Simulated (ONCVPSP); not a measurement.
**lead (Pb): ONCV pseudisation with PBE, fully relativistic reference atom.**

The input file (ONCVPSP 4.0.1):

```
# ATOM AND REFERENCE CONFIGURATION
# atsym  z   nc   nv     iexc    psfile
  Pb 82.00   11    4        4      upf
#
#   n    l    f
    1    0    2.00
    2    0    2.00
    2    1    6.00
    3    0    2.00
    3    1    6.00
    3    2   10.00
    4    0    2.00
    4    1    6.00
    4    2   10.00
    4    3   14.00
    5    0    2.00
    5    1    6.00
    5    2   10.00
    6    0    2.00
    6    1    1.00
#
# PSEUDOPOTENTIAL AND OPTIMIZATION
# lmax
    2
#
#   l,   rc,      ep,       ncon, nbas, qcut
    0    1.50    0.00    4    7    4.50
    1    1.65    0.00    4    8    7.50
    2    1.25    0.00    3    8    8.00
#
# LOCAL POTENTIAL
# lloc, lpopt,  rc(5),   dvloc0
    4    5    1.20    1.00
#
# VANDERBILT-KLEINMAN-BYLANDER PROJECTORs
# l, nproj, debl
    0    2    2.80
    1    2    3.20
    2    2    1.40
#
# MODEL CORE CHARGE
# icmod, fcfact, rcfact
    1    0.75    0.00
#
# LOG DERIVATIVE ANALYSIS
# epsh1, epsh2, depsh
   -5.00    5.00    0.04
#
# OUTPUT GRID
# rlmax, drl
    6.00    0.01
#
# TEST CONFIGURATIONS
# ncnf
    4
# nvcnf
#   n    l    f
    4
    5    1    6.00
    5    2   10.00
    6    0    2.00
    6    1    2.00
#
    4
    5    1    6.00
    5    2   10.00
    6    0    2.00
    6    1    0.00
#
    4
    5    1    6.00
    5    2   10.00
    6    0    1.00
    6    1    0.00
#
    4
    5    1    6.00
    5    2   10.00
    6    0    2.00
    6    1    1.50
#
```

Command:

```bash
oncvpspr.x < Pb.dat > Pb.out
```

Output (shortened: citation, most of the input echo, consistency checks and plot data are left out):

```
ONCVPSP  (Optimized Norm-Conservinng Vanderbilt PSeudopotential)
relativistic version 4.0.1

#   n    l    f        energy (Ha)
    1    0    2.00    -3.2335447D+03
    2    0    2.00    -5.7806557D+02
    2    1    6.00    -4.7458155D+02    -5.5506112D+02
    3    0    2.00    -1.3896021D+02
    3    1    6.00    -1.1064066D+02    -1.2859757D+02
    3    2   10.00    -8.9824551D+01    -9.3644702D+01
    4    0    2.00    -3.1677659D+01
    4    1    6.00    -2.2799874D+01    -2.7195241D+01
    4    2   10.00    -1.4689292D+01    -1.5509403D+01
    4    3   14.00    -5.0681499D+00    -5.2530228D+00
    5    0    2.00    -5.5644248D+00
    5    1    6.00    -3.2159363D+00    -4.0368127D+00
    5    2   10.00    -1.0204389D+00    -1.1157137D+00
    6    0    2.00    -7.0535193D-01
    6    1    1.00    -3.4451529D-01    -4.1253901D-01

Reference configufation results
  iterations    20
  all-electron total energy (Ha)   -2.09283180D+04

Begin loop to  construct optimized pseudo wave functions
and semi-local pseudopoentials for all angular momenta

   Wellstate for l =  0  n =  8 kap= -1
     eigenvalue =   2.0946
     asymptotic potential =   2.5946
     half-point radius =  3.5322

Calculating optimized projector #   1

 for l=   0

    Fraction of norm inside rc  0.136021
    Optimizing pswf for qcut=   4.50 a_B^-1,  ecut=  10.12 Ha

optimize: ERROR ps0norm > uunorm, code will stop
```

The run stopped because the continuity conditions at rc already need more norm inside rc than the all-electron wave has, so norm conservation cannot be met.

The run took about 0.3 s on one core of a shared server CPU.
